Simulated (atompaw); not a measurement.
# Be (Z = 4): PAW (atompaw) pseudisation with PBE, scalar-relativistic reference atom.

atompaw 4.2.0.5 was run on this input:

```
Be 4
GGA-PBE scalarrelativistic loggrid 1500 logderivrange -3 5 201
2 2 0 0 0 0
2 0 1.5
2 1 0
0 0 0
c
v
v
1
3.00 2.15 1.95 2.95
y
2.75
n
y
1.1
n
custom rrkj vanderbiltortho besselshape
2 1 vpsmatchnc
3.00
3.00
3.00
3.00
PWSCFOUT
UPFDX 0.0125d0 UPFXMIN -7.d0 UPFZMESH 4.d0
END
```

Command:

```bash
atompaw < Be.input > Be.log
```

The program printed (summary file):

```
[... start of the log left out ...]
   2  1      0.0000000E+00 -4.1667843E-01

 Total energy
   Total                    :      -28.98933152679812
   Valence                  :       -6.27029233777131

 PAW parameters:
       lmax =            1
         rc =    3.0104459872666647
        irc =         1041
   rc_shape =    2.1512641239814667
    rc_vloc =    1.9602953056871051
    rc_core =    2.9677097103306838
   Vloc: VPS match (norm-conservation) with l= 2;e=   1.0000E+00
   Projector type: RRKJ pseudization + Vanderbilt ortho.
   Bessel compensation charge shape zeroed at   2.1513E+00

 Number of basis functions     4
 No.   n  nodes  l      Energy         Cp coeff         Occ
  1    2    1    0   -0.6980864E+00  0.8380498E+01  0.1500000E+01
  2  999    2    0    0.2750000E+01  0.6781179E+00  0.0000000E+00
  3    2    0    1   -0.4166784E+00  0.3162473E+02  0.0000000E+00
  4  999    1    1    0.1100000E+01  0.2309597E+01  0.0000000E+00

 Eigenvalues of overlap operator (in the basis of projectors):
    1       -1.98518268E+04
    2        1.57459901E-01
    3        1.09542215E+00
    4        5.10334413E+00

The overlap operator has at least one negative eigenvalue!
It might be not positive definite...
Program is stopping.
This probably means that your projectors are too similar
or that your PAW basis is incomplete.
Advice: try to change your input parameters (f.i. : reference energies).
```

The run stopped because the overlap operator built from these waves and projectors is not positive definite.

The run took about 0.55 s on one core of a shared server CPU.
